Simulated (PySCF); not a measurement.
Constitutional and geometric isomers with formula H2B2O. Isolated molecules, 0 K electronic values unless said otherwise. One relaxed conformer stands for each flexible species; it need not be the lowest. Strings in code marks are SMILES.

The T1 excitation (TDA) from two functionals at the same geometries (B3LYP-D3(BJ)/def2-TZVP), both in PySCF: PBE-D3(BJ)/def2-TZVP and TPSSh-D3(BJ)/def2-TZVP. Excitations are Tamm–Dancoff values on a coarser integration grid. The basis has no diffuse functions, so Rydberg states are missing or too high.

```
species                             PBE-D3(BJ)/def2-TZVP (eV)  TPSSh-D3(BJ)/def2-TZVP (eV)
----------------------------------  -------------------------  ---------------------------
`O1BB1`                                                  2.97                         3.17
`BB=O` (linear B–B–O)                                    3.84                         4.32
```

In both rows PBE-D3(BJ) puts the T1 excitation lower than TPSSh-D3(BJ) does.
